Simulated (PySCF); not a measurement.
## Ionisation energy of Pu⁵²⁺ by level of theory

Pu⁵²⁺ [Kr] 4d6 (5D) → Pu⁵³⁺ [Kr] 4d5 (6S), as a difference of total energies. All numbers are calculated (PySCF 2.14, scalar relativity by spin-free X2C-1e, in an even-tempered Gaussian basis (18 s from 7.2 bohr⁻², ratio 2.5; 14 p from 9.3 bohr⁻², ratio 2.5; 8 d from 9.3 bohr⁻², ratio 2.5; 4 f from 42 bohr⁻², ratio 2.7; 3 g from 62 bohr⁻², ratio 2.7)). The calculations carry no spin-orbit coupling.

```
method  ionisation energy (eV)
   UHF                  3088.0
 B97-3                  3092.0
revPBE                  3091.9
```

Spin-orbit coupling is strong in these open shells (close to jj coupling). The scalar numbers leave it out and a first-order estimate fails, so it can dominate the gap to the real levels.

Breit and QED terms and the two-electron picture change are absent.

For comparison: 3072 ± 4 eV (theoretical estimate listed by NIST; NIST Atomic Spectra Database, ionization energies).
